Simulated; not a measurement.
RuCO tetraethynylporphyrin (C₂₉H₁₂N₄ORu), relaxed as a singlet with RKS PBE-D4/def2-SVP, starting from the force-field geometry. Force threshold 0.03 eV/Å.

In the def2 sets Ru takes a core potential; there is no spin–orbit coupling. Single mean-field runs in def2-SVP are fitted with def2-universal-jkfit. The restricted singlet is unstable towards broken spin symmetry in Hartree–Fock (as tested in another run); at PBE-D4/def2-SVP this wasn't settled.

Start:

```xyz
47

C     0.9808    2.9336   -5.3107
C     0.7875    2.3914   -4.2556
C     0.5117    1.6933   -3.0185
C     0.0686    0.3714   -3.1083
C    -0.1416   -0.3831   -4.2741
C    -0.5829   -1.6478   -3.9277
C    -0.6376   -1.7402   -2.5267
N    -0.2362   -0.4763   -2.0157
C    -1.0089   -2.8308   -1.7585
C    -1.4258   -4.0322   -2.4742
C    -1.7118   -5.0284   -3.1124
C    -1.0932   -2.9120   -0.3755
C    -1.4927   -4.0041    0.3944
C    -1.3886   -3.6697    1.7500
C    -0.9762   -2.3457    1.8493
N    -0.7615   -1.8720    0.5157
C    -0.7413   -1.5912    3.0216
C    -1.0051   -2.2851    4.2738
C    -1.2114   -2.8561    5.2981
C    -0.3267   -0.2801    3.0990
C    -0.1093    0.4532    4.2672
C     0.3206    1.7448    3.9154
C     0.3985    1.7922    2.5460
N    -0.0050    0.5702    1.9968
C     0.7832    2.9235    1.7607
C     1.1737    4.1024    2.5033
C     1.4694    5.1061    3.0910
C     0.8479    3.0015    0.3618
C     1.2264    4.1015   -0.3983
C     1.1518    3.7600   -1.7622
C     0.7161    2.4102   -1.8561
N     0.5227    1.9441   -0.5230
H     1.1698    3.4341   -6.2179
H    -0.0093   -0.0474   -5.2848
H    -0.8110   -2.4334   -4.6412
H    -2.0025   -5.9001   -3.6619
H    -1.7919   -5.0025    0.0114
H    -1.6653   -4.3128    2.5775
H    -1.4387   -3.3574    6.2087
H    -0.2464    0.1184    5.2721
H     0.5682    2.5214    4.6321
H     1.7412    5.9804    3.6197
H     1.5318    5.0654   -0.0250
H     1.4056    4.4064   -2.5736
Ru    0.3031   -0.1158   -0.0004
C     2.0344   -0.6558    0.0508
O     3.1081   -1.0457    0.0860
```

```json
{"step": "1", "energy (eV)": "-40782.1638", "largest force component (eV/Å)": "4.483", "SCF passes": "29"}
{"step": "2", "energy (eV)": "-40783.7178", "largest force component (eV/Å)": "1.486", "SCF passes": "31"}
{"step": "3", "energy (eV)": "-40783.9224", "largest force component (eV/Å)": "0.520", "SCF passes": "25"}
{"step": "4", "energy (eV)": "-40783.9628", "largest force component (eV/Å)": "0.136", "SCF passes": "25"}
{"step": "5", "energy (eV)": "-40783.9682", "largest force component (eV/Å)": "0.204", "SCF passes": "23"}
{"step": "6", "energy (eV)": "-40783.9747", "largest force component (eV/Å)": "0.030", "SCF passes": "23"}
{"step": "7", "energy (eV)": "-40783.9751", "largest force component (eV/Å)": "0.008", "SCF passes": "25"}
```

Force components are those of the run's own axes.

End:

Cartesian coordinates in Å:
```
C 1.003 2.923 -5.290
C 0.792 2.341 -4.231
C 0.544 1.664 -2.998
C 0.096 0.323 -3.069
C -0.145 -0.393 -4.300
C -0.573 -1.649 -3.952
C -0.592 -1.699 -2.509
N -0.188 -0.486 -1.986
C -0.986 -2.830 -1.753
C -1.368 -4.003 -2.474
C -1.697 -5.009 -3.093
C -1.047 -2.884 -0.339
C -1.487 -4.035 0.415
C -1.409 -3.694 1.741
C -0.921 -2.336 1.796
N -0.712 -1.855 0.519
C -0.709 -1.610 2.993
C -0.976 -2.280 4.226
C -1.207 -2.856 5.284
C -0.270 -0.265 3.064
C -0.098 0.473 4.293
C 0.328 1.730 3.945
C 0.415 1.758 2.504
N 0.040 0.535 1.982
C 0.815 2.887 1.748
C 1.173 4.068 2.468
C 1.479 5.082 3.086
C 0.870 2.943 0.334
C 1.244 4.116 -0.422
C 1.169 3.774 -1.748
C 0.749 2.393 -1.801
N 0.565 1.904 -0.523
H 1.190 3.435 -6.223
H -0.007 0.031 -5.300
H -0.862 -2.478 -4.605
H -1.986 -5.896 -3.639
H -1.820 -4.978 -0.031
H -1.664 -4.297 2.619
H -1.409 -3.364 6.217
H -0.291 0.069 5.292
H 0.559 2.579 4.596
H 1.750 5.975 3.631
H 1.520 5.078 0.022
H 1.369 4.395 -2.627
Ru 0.092 -0.031 0.003
C 1.774 -0.589 0.050
O 2.886 -0.959 0.081
```

By distances, no bond broke or formed. The bond that changes most is N32–Ru45, from 2.14 to 2.06 Å (atoms count from 1).

No frequencies were taken in this run, so the end may be a saddle point.

It took 58 s on 2 threads of AMD EPYC 7R13 on a shared host and a share (18 GiB) of an NVIDIA H100 80GB HBM3, peak host memory 1.1 GiB.
